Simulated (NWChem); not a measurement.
```tsv
	SMILES	formula	geometry optimised at
A	[I][GaH][I]	GaHI2	PBE0/def2-SVP
B	[OH][Nb]([OH])([F])=[S]	NbH2SO2F	PBE0/def2-SVP
C	OB1COC1	C2H5BO2	PBE0/def2-SVP
D	[GeH3][InH2]	InGeH5	PBE0/def2-SVP
```

Question: Rank by dipole moment, lowest first, as NWChem gives it at LRC-wPBEh/def2-SVP; def2 core potentials past Kr. Flexible species stand in one conformer each, which need not be the lowest.

Answer: D (0.36 D), A (1.10 D), B (2.55 D), C (2.86 D)
